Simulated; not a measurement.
Computed with an electronic-structure code on PBE0-D4/def2-TZVP structures; ΔE is electronic, products minus reactants. CBS: MP2 limit from def2 TZ/QZ plus the TZ coupled-cluster correction, frozen cores. Functionals use def2-TZVPP. B3LYP here is the variant with VWN-RPA as its local correlation; programs differ in this. One conformer a species, not always the lowest.

Consider the redistribution: `FBO[SiH2][SiH3]` + `CB[SiH2]S` → `FB[SiH2]S` + `CBO[SiH2][SiH3]`.

`FBO[SiH2][SiH3]`:

```xyz
11

F    -1.648    0.299   -1.353
B    -0.882    1.391   -1.413
O     0.224    1.479   -0.666
Si    1.001    0.504    0.444
Si   -0.078   -1.545    0.804
H    -1.211    2.274   -2.146
H     1.085    1.284    1.705
H     2.378    0.291   -0.073
H    -0.148   -2.336   -0.451
H    -1.446   -1.337    1.345
H     0.725   -2.303    1.805
```

`CB[SiH2]S`:

Z-matrix (Å, degrees):
```
C
B 1 1.547
H 1 1.092 2 114.7
H 1 1.106 2 102.9 3 -113.9
H 1 1.091 2 116.2 3 130.8
Si 2 2.016 1 124.3 3 -153.4
H 2 1.201 1 119.2 3 30.3
S 6 2.149 2 108.6 1 1.6
H 6 1.492 2 110.1 1 122.4
H 6 1.492 2 111.0 1 -119.7
H 8 1.343 6 95.9 2 179.7
```

`FB[SiH2]S`:

Cartesian coordinates in Å:
```
F -0.418 -1.695 1.411
B -0.341 -1.329 0.142
Si 0.677 0.352 -0.362
S -0.813 1.906 -0.294
H -0.971 -1.983 -0.645
H 1.835 0.671 0.517
H 1.119 0.341 -1.780
H -1.089 1.736 1.010
```

`CBO[SiH2][SiH3]`:

```xyz
14

C    -1.912    0.342   -0.723
B    -1.176   -1.012   -0.998
O    -0.121   -1.456   -0.272
Si    0.711   -0.856    1.033
Si    2.047    0.968    0.416
H    -1.565    0.899    0.151
H    -2.988    0.169   -0.617
H    -1.810    0.990   -1.602
H    -1.527   -1.724   -1.902
H    -0.235   -0.456    2.111
H     1.553   -1.969    1.541
H     1.203    2.087   -0.084
H     3.003    0.578   -0.656
H     2.817    1.440    1.599
```

(1) Is it downhill or uphill in electronic energy at CCSD(T)/CBS, and by how much? (Best estimate.)

(2) What do these levels give: PBE-D4, PBE0-D4, ωB97X-V, PBE0, B3LYP, HF/def2-TZVPP, MP2/def2-TZVPP, SCS-MP2/def2-TZVPP, CCSD/def2-TZVPP, CCSD(T)/def2-TZVPP, HF/def2-QZVPP, HF/CBS(def2)? (Best estimate.)

Largest T1 diagnostic among the species: 0.014.

## Answers

(1) The program gave: Uphill: ΔE = +26.0 kJ/mol.

(2) The calculation gave: PBE-D4 22.1, PBE0-D4 25.8, ωB97X-V 26.0, PBE0 25.8, B3LYP 23.6, HF/def2-TZVPP 29.7, MP2/def2-TZVPP 26.4, SCS-MP2/def2-TZVPP 25.1, CCSD/def2-TZVPP 26.5, CCSD(T)/def2-TZVPP 25.3, HF/def2-QZVPP 29.6, HF/CBS(def2) 29.5 kJ/mol.

From PBE to PBE0 (25 % exact exchange), in def2-TZVPP and without D4, ΔE moves by +3.8 kJ/mol. In def2-TZVPP, CCSD(T) changes the Hartree–Fock value by −4.4 kJ/mol (the triples alone add −1.2 kJ/mol) and MP2 changes it by −3.3 kJ/mol.

Wall-clock times of runs on species here (8 to 14 atoms): PBE-D4/def2-TZVPP single point (4 runs), 2.6 to 3.7 s each; PBE0-D4/def2-TZVPP single point (4 runs), 3 to 5.5 s each; wB97X-V/def2-TZVPP single point (4 runs), 8.5 to 13 s each; PBE0-D4/def2-TZVP relaxation (4 runs), 28 s to 3.9 min each; PBE0-D4/def2-TZVP vibrational analysis (3 runs), 1.9 to 4.1 min each; CCSD(T)/def2-TZVPP single point (4 runs), 83 s to 18 min each. They ran on 2 to 4 threads of Arm Neoverse V1 or Arm Neoverse V2. The hosts were shared, and the program was a development build.
